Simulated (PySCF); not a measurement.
C₃H₇BFN, SMILES C=CB(F)NC. Heavy atoms are numbered as in [CH2:1]=[CH:2][B:3]([F:4])[NH:5][CH3:6]. Hydrogens are named by the atom that carries them.

Coordinates come from a ωB97X-D3(BJ)/def2-SVP optimisation. The structure was generated by enumeration, and PubChem lists no compound with its InChIKey, so it may never have been made. Other conformers were not sampled.

Level of theory: PBE/def2-TZVP in PySCF.

ESP charges are fitted to the potential on shells at 1.4 to 2.0 van der Waals radii. Atomic charges (e), one atom of each kind:

```
atom      ESP fit  Mulliken  meta-Löwdin    IAO
--------  -------  --------  -----------  -----
C1 (CH2)    -0.27     -0.22        -0.22  -0.27
C2 (CH)     -0.31     -0.22        -0.23  -0.29
B3           0.34      0.32         0.33   0.43
F4          -0.21     -0.26        -0.31  -0.33
N5 (NH)     -0.33     -0.26        -0.30  -0.39
C6 (CH3)    -0.20     -0.28        -0.25  -0.32
H on C1      0.15      0.13         0.12   0.15
H on C2      0.14      0.08         0.11   0.14
H on N5      0.26      0.21         0.24   0.27
H on C6      0.09      0.13         0.12   0.14
```

Computed Mayer and Wiberg (Löwdin basis) orders of the bonds:
```json
[
 {"bond": "C1–C2", "Mayer": "1.91", "Wiberg": "2.11"},
 {"bond": "C2–B3", "Mayer": "1.03", "Wiberg": "1.19"},
 {"bond": "B3–F4", "Mayer": "1.14", "Wiberg": "1.97"},
 {"bond": "B3–N5", "Mayer": "1.36", "Wiberg": "1.70"},
 {"bond": "N5–C6", "Mayer": "0.93", "Wiberg": "1.32"}
]
```
